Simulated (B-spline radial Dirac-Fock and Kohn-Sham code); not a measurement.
# The M4-N45N45 Auger spectrum of Md²⁺

System: the Md²⁺ ion in the configuration 1s2 2s2 2p6 3s2 3p6 3d10 4s2 4p6 4d10 4f14 5s2 5p6 5d10 5f13 6s2 6p6, inside a Watson sphere of charge -2 and radius 1.6 Å (a model of the Madelung potential; inside it an electron's potential energy is raised by 18.0 eV).

The run's input, task.json:

```json
{"items": [{
  "Z": 101,
  "q": 2,
  "cfg": [[1, 0, 2], [2, 0, 2], [2, 1, 6], [3, 0, 2], [3, 1, 6], [3, 2, 10], [4, 0, 2], [4, 1, 6], [4, 2, 10], [4, 3, 14], [5, 0, 2], [5, 1, 6], [5, 2, 10], [5, 3, 13], [6, 0, 2], [6, 1, 6]],
  "A": 258,
  "rrms": 5.8921,
  "watson": [-2, 1.6],
  "do": ["binding", "quiet", "double"]
}]}
```

Launch: `python xray_run.py task.json out`

The computed values come from a radial B-spline solver: multi-electron Dirac-Fock with separately optimised hole states, Breit and Lamb-shift corrections added in first order. The two-hole levels come from diagonalising the Coulomb interaction among the jj configurations; intensities are independent-particle Coulomb rates. Kinetic energies are from the vacuum level. Electron correlation is not included. Open outer shells are spectators and are not coupled to the holes.

```tsv
kinetic energy (eV)	J	leading jj holes (weight)	leading LS term (weight)
2619.1	0	N4N4 (1.00)	³P0 (0.54)
2632.7	2	N4N4 (1.00)	³F2 (0.63)
2697.5	4	N4N5 (1.00)	¹G4 (0.84)
2698.3	1	N4N5 (1.00)	³P1 (1.00)
2700.6	2	N4N5 (1.00)	³P2 (0.51)
2706.0	3	N4N5 (1.00)	³F3 (1.00)
2758.8	0	N5N5 (1.00)	¹S0 (0.54)
2770.2	2	N5N5 (1.00)	¹D2 (0.49)
2775.0	4	N5N5 (1.00)	³F4 (0.84)
```

The intensity is shared as follows: 2697.5 eV 28.7 %, 2632.7 eV 25.8 %, 2706.0 eV 14.3 %, 2700.6 eV 13.3 %, 2698.3 eV 8.9 %, 2619.1 eV 8.5 %, 2770.2 eV 0.4 %, 2775.0 eV 0.2 %, 2758.8 eV 0.1 %.

The strongest line, by its leading LS label ¹G4, lies at 2697.5 eV. The mean weight of the leading component is 1.00 in jj and 0.71 in LS coupling, so jj labels describe these levels better.
